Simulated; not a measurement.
`C[SiH]([SiH3])[NH][AlH2]` + `CCO` → `C[SiH](O)[SiH3]` + `CC[NH][AlH2]`  (formal exchange of groups at the Si–N bond)

Program: an electronic-structure code. Geometries: PBE0-D4/def2-TZVP. ΔE: electronic, gas phase. CBS: MP2 limit from def2 TZ/QZ plus the TZ coupled-cluster correction, frozen cores. DFT in def2-TZVPP. B3LYP here is the variant with VWN-RPA as its local correlation; programs differ in this. Each species was taken in one conformer, which may not be the lowest.

| level | ΔE (kJ/mol) | difference from CCSD(T)/CBS |
| --- | --- | --- |
| PBE-D4 | -38.9 | 2.9 |
| r2SCAN-D4 | -40.7 | 1.1 |
| PBE0-D4 | -38.6 | 3.2 |
| ωB97M-V | -40.9 | 0.9 |
| PBE | -40.8 | 1.0 |
| PBE0 | -40.5 | 1.3 |
| B3LYP | -44.3 | -2.5 |
| HF/def2-TZVPP | -42.8 | -1.0 |
| MP2/def2-TZVPP | -43.6 | -1.8 |
| SCS-MP2/def2-TZVPP | -43.2 | -1.4 |
| CCSD/def2-TZVPP | -41.6 | 0.2 |
| CCSD(T)/def2-TZVPP | -40.7 | 1.1 |
| HF/def2-QZVPP | -43.0 | -1.2 |
| SCS-MP2/def2-QZVPP | -44.0 | -2.2 |
| HF/CBS(def2) | -43.0 | -1.2 |
| MP2/CBS(def2) | -44.7 | -2.9 |
| CCSD(T)/CBS | -41.8 | 0 |

Largest T1 diagnostic among the species: 0.012.

The D4 term adds +3.0 kJ/mol with B3LYP and +1.9 kJ/mol with PBE0; it sums over pairs of atoms, weighted by their polarisabilities, and B3LYP, whose exchange is more repulsive, gets the larger term.

CCSD(T)/CBS has its own doubt, a few kJ/mol and more with outer-core shells, so smaller differences from it don't rank the levels.

Wall times of runs on species here (9 to 15 atoms): PBE-D4/def2-TZVPP single point (4 runs), 2.1 to 3.9 s each on 2 to 4 threads, plus one NVIDIA H100 GPU for one of the runs; PBE0-D4/def2-TZVP vibrational analysis (3 runs), 63 s to 3.7 min each on 2 to 4 threads. They ran on AMD EPYC 7R13 or Arm Neoverse V1 (where recorded). Some hosts and some GPUs were shared, and the program was a development build.
